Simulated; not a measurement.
Reactions of C$_{2}$H$_{5}$BCl$_{2}$ (`CC(Cl)BCl`).

Computed with an electronic-structure code on PBE0-D4/def2-TZVP structures; ΔE is electronic, products minus reactants. CCSD(T)/CBS adds triple-zeta CCSD(T) − MP2 to the extrapolated MP2 energy (def2 sets, frozen cores). This one scheme is used for every species, atoms too. For atomizations the MP2-based limit and the directly extrapolated one differ by several kJ/mol either way, and by 10 to 25 for some Ge, Se and Sn compounds, so smaller differences from it don't rank the levels. Functionals use def2-TZVPP. No spin–orbit coupling; open shells (•) take unrestricted orbitals. Spin–orbit coupling would lower the free atoms: a little for B, C, Cl. Elements past krypton have def2 core potentials. Bonds to Br, I, Sn are less sure, by a few kJ/mol each and by 10 to 20 or more in all where they break to atoms, as the def2 sets lack core-valence functions. Scalar relativity is left out up to krypton. Each species was taken in one conformer, which may not be the lowest. Close contacts that the SMILES don't draw, and that count in the energies: B···Cl 2.43 Å in `CC(Cl)BCl`; Cl···Al 2.55 Å in `[CH3][Al]([CH3])[O]BCl`; Cl···B 2.30 Å in `CBC(C)Cl`; Cl···B 2.13 Å in `BC(C)Cl`.

```
                                                                 reaction  CCSD(T)/CBS(def2) (kJ/mol)
                    `CC(Cl)BCl` + `C=C[SiH3]` → `[SiH3]BCl` + `C=CC(C)Cl`                           ?
                               `CC(Cl)BCl` → `ClBCCl` + `[CH2]` (triplet)                         447
                                     `CC(Cl)BCl` + HI → `CC(Cl)I` + `BCl`                           ?
              `CC(Cl)BCl` + `CCB(C)[SiH3]` → `CB([SiH3])BCl` + `CCC(C)Cl`                          32
                                     `CC(Cl)BCl` + NH₃ → `CC(Cl)BN` + HCl                           ?
 `CC(Cl)BCl` + `[CH3][Al]([CH3])[OH]` → `[CH3][Al]([CH3])[O]BCl` + `CCCl`                        -160
                                     `CC(Cl)BCl` + CH₄ → `CBC(C)Cl` + HCl                          92
                                   `CC(Cl)BCl` → B• + 2 C• + 2 Cl• + 5 H•                        3670
`CC(Cl)BCl` + `[CH3][SnH]([OH])[F]` → `[CH3][SnH]([F])[BH]Cl` + `CC(O)Cl`                         112
                          `CC(Cl)BCl` + `C=CBr` → `BC(C)Cl` + `C=C(Cl)Br`                         159
```

Q: Fill in the missing values. (Estimate.)

A: The calculation gave: `CC(Cl)BCl` + `C=C[SiH3]` → `[SiH3]BCl` + `C=CC(C)Cl`: +46.3 kJ/mol; `CC(Cl)BCl` + HI → `CC(Cl)I` + `BCl`: +54.1 kJ/mol; `CC(Cl)BCl` + NH₃ → `CC(Cl)BN` + HCl: -41.4 kJ/mol.

Largest T1 diagnostic: 0.014, for B•.

Wall times of runs on species here (2 to 16 atoms): PBE0-D4/def2-TZVPP single point (26 runs), 0.2 to 6.5 s each on 2 to 4 threads, plus one NVIDIA H100 GPU for one of the runs; PBE0-D4/def2-TZVP relaxation (26 runs), 0.65 s to 2.2 min each on 2 to 4 threads, plus one NVIDIA H100 GPU for one of the runs; CCSD(T)/def2-TZVPP single point (26 runs), 0.25 s to 10 min each on 2 to 4 threads, plus one NVIDIA H100 GPU for 2 of the runs; PBE0-D4/def2-TZVP vibrational analysis (22 runs), 1.5 s to 4.7 min each on 2 to 4 threads. They ran on various AMD EPYC, Arm Neoverse and Intel Xeon processors (where recorded). Some hosts and some GPUs were shared, and the program was a development build.
